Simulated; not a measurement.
Mulliken charges of CH₆GaSSb, SMILES `[SH][GaH][CH2][SbH2]` from r2SCAN/def2-TZVPP (PBE0-D4/def2-TZVP geometry).

```json
{"atom": "S1", "x (Å)": "-1.046", "y (Å)": "1.851", "z (Å)": "-1.671", "charge (e)": "-0.301"}
{"atom": "Ga2", "x (Å)": "0.258", "y (Å)": "0.993", "z (Å)": "-0.104", "charge (e)": "0.287"}
{"atom": "C3", "x (Å)": "0.899", "y (Å)": "-0.811", "z (Å)": "-0.455", "charge (e)": "-0.477"}
{"atom": "Sb4", "x (Å)": "-0.491", "y (Å)": "-2.102", "z (Å)": "0.616", "charge (e)": "0.366"}
{"atom": "H5", "x (Å)": "-1.347", "y (Å)": "2.959", "z (Å)": "-0.976", "charge (e)": "0.108"}
{"atom": "H6", "x (Å)": "0.512", "y (Å)": "1.812", "z (Å)": "1.200", "charge (e)": "-0.040"}
{"atom": "H7", "x (Å)": "0.867", "y (Å)": "-1.096", "z (Å)": "-1.506", "charge (e)": "0.129"}
{"atom": "H8", "x (Å)": "1.889", "y (Å)": "-1.020", "z (Å)": "-0.050", "charge (e)": "0.127"}
{"atom": "H9", "x (Å)": "0.152", "y (Å)": "-1.703", "z (Å)": "2.151", "charge (e)": "-0.097"}
{"atom": "H10", "x (Å)": "-1.693", "y (Å)": "-0.882", "z (Å)": "0.796", "charge (e)": "-0.101"}
```

Question: By hand: the dipole of these point charges (1 e Å = 4.8032 D).

Answer: Σ q r = (0.122, -0.424, 0.273) e Å, of length 0.519 e Å = 2.49 D.

Question: How does the dipole of the full density compare? (An estimate is asked.)

Answer: The calculation gave: (0.214, -0.184, 0.148) e Å, 1.53 D; the point charges give 1.63 times that, at 29° from its direction.

Point charges leave out the atoms' own dipoles, such as those of lone pairs, and Mulliken's split depends on the basis, so the two needn't agree.

Wall-clock times of runs on this molecule (10 atoms): PBE0-D4/def2-TZVPP single point, 6 s; PBE0-D4/def2-TZVP relaxation, 2.9 min; PBE0-D4/def2-TZVP vibrational analysis, 4.4 min. They ran on 4 threads of Arm Neoverse V1. The hosts were shared with other jobs. The program was a development build.
